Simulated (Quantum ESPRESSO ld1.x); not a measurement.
Results of a calculation; reference values are marked as such.
The run below uses ld1.x (Quantum ESPRESSO 7.5).

```
 &input
    atom='No',
    iswitch=1,
    rel=0,
    dft='PZ',
    config='[Rn] 5f14 7s1',
    relpert=.true.,
    prefix='ld1',
    max_out_wfc=37,
    file_charge='ld1.rho',
 /
```

Command: `OMP_NUM_THREADS=1 ld1.x < ld1.in > ld1.out`

Output (excerpt):

```
     Program LD1 v.7.5 starts

     --------------------------- All-electron run ----------------------------

     atomic number is102.00
     dft =PZ   lsd =0 sic =0 latt =0  beta=0.20 tr2=1.0E-14
     Exchange-correlation= PZ
                           (   1   1   0   0   0   0   0)
     mesh =2029 r(mesh) =  99.38758 a.u. xmin = -7.00 dx = 0.00800
     1 Ry =  13.60569312 eV, c = 137.03599908

     n l     nl                  e(Ry)          e(Ha)          e(eV)
     1 0     1S 1( 2.00)     -9143.0783     -4571.5392   -124397.9177
     2 0     2S 1( 2.00)     -1619.1469      -809.5734    -22029.6154
     2 1     2P 1( 6.00)     -1572.4010      -786.2005    -21393.6052
     3 0     3S 1( 2.00)      -421.5961      -210.7981     -5736.1073
     3 1     3P 1( 6.00)      -398.1086      -199.0543     -5416.5437
     4 0     4S 1( 2.00)      -111.6993       -55.8496     -1519.7463
     4 1     4P 1( 6.00)      -100.4451       -50.2225     -1366.6247
     3 2     3D 1(10.00)      -354.0728      -177.0364     -4817.4057
     5 0     5S 1( 2.00)       -24.4421       -12.2211      -332.5522
     5 1     5P 1( 6.00)       -19.7944        -9.8972      -269.3164
     4 2     4D 1(10.00)       -79.3076       -39.6538     -1079.0347
     6 0     6S 1( 2.00)        -3.4331        -1.7165       -46.7092
     5 2     5D 1(10.00)       -11.4988        -5.7494      -156.4498
     4 3     4F 1(14.00)       -49.6671       -24.8335      -675.7547
     6 1     6P 1( 6.00)        -2.1912        -1.0956       -29.8131
     5 3     5F 1(14.00)        -1.6162        -0.8081       -21.9901
     7 0     7S 1( 1.00)        -0.6034        -0.3017        -8.2095

     relativistic eigenvalues in first order perturbation theory

     n l j   nl                  e(Ry)          e(Ha)          e(eV)
     1 0 0.5 1S 1           -10561.1487     -5280.5743   -143691.7479
     2 0 0.5 2S 1            -2012.8101     -1006.4050    -27385.6763
     2 1 0.5 2P 1            -1958.3497      -979.1749    -26644.7051
     2 1 1.5 2P 1            -1648.0754      -824.0377    -22423.2087
     3 0 0.5 3S 1             -530.1647      -265.0823     -7213.2579
     3 1 0.5 3P 1             -502.6332      -251.3166     -6838.6729
     3 1 1.5 3P 1             -430.9502      -215.4751     -5863.3759
     4 0 0.5 4S 1             -143.7170       -71.8585     -1955.3699
     4 1 0.5 4P 1             -130.3271       -65.1636     -1773.1909
     4 1 1.5 4P 1             -110.8873       -55.4437     -1508.6992
     3 2 1.5 3D 1             -384.1041      -192.0521     -5226.0026
     3 2 2.5 3D 1             -363.7300      -181.8650     -4948.7990
     5 0 0.5 5S 1              -33.4367       -16.7183      -454.9291
     5 1 0.5 5P 1              -27.7111       -13.8556      -377.0291
     5 1 1.5 5P 1              -22.6536       -11.3268      -308.2177
     4 2 1.5 4D 1              -88.1797       -44.0898     -1199.7455
     4 2 2.5 4D 1              -83.0604       -41.5302     -1130.0948
     6 0 0.5 6S 1               -4.9575        -2.4788       -67.4506
     5 2 1.5 5D 1              -13.5651        -6.7825      -184.5620
     5 2 2.5 5D 1              -12.4303        -6.2151      -169.1225
     4 3 2.5 4F 1              -52.3798       -26.1899      -712.6629
     4 3 3.5 4F 1              -50.7636       -25.3818      -690.6736
     6 1 0.5 6P 1               -3.2573        -1.6286       -44.3173
     6 1 1.5 6P 1               -2.5795        -1.2898       -35.0965
     5 3 2.5 5F 1               -1.9931        -0.9965       -27.1169
     5 3 3.5 5F 1               -1.7909        -0.8954       -24.3660
     7 0 0.5 7S 1               -0.7651        -0.3826       -10.4103

     final scf error:  4.3E-15 reached in  35 iterations

     Etot =  -65566.083743 Ry,  -32783.041872 Ha, -892072.014684 eV

     Ekin =   65549.841489 Ry,   32774.920745 Ha,  891851.027564 eV
     Encl = -155631.053130 Ry,  -77815.526565 Ha,-2117468.349296 eV
     Eh   =   25525.748513 Ry,   12762.874257 Ha,  347295.501003 eV
     Exc  =   -1010.620615 Ry,    -505.310308 Ha,  -13750.193955 eV
```

Run on one thread of a shared host, so times are rough (Intel(R) Xeon(R) Processor @ 2.60GHz): 0.47 s of CPU time, 1.3 s wall, 35 iterations on 2029 mesh points.
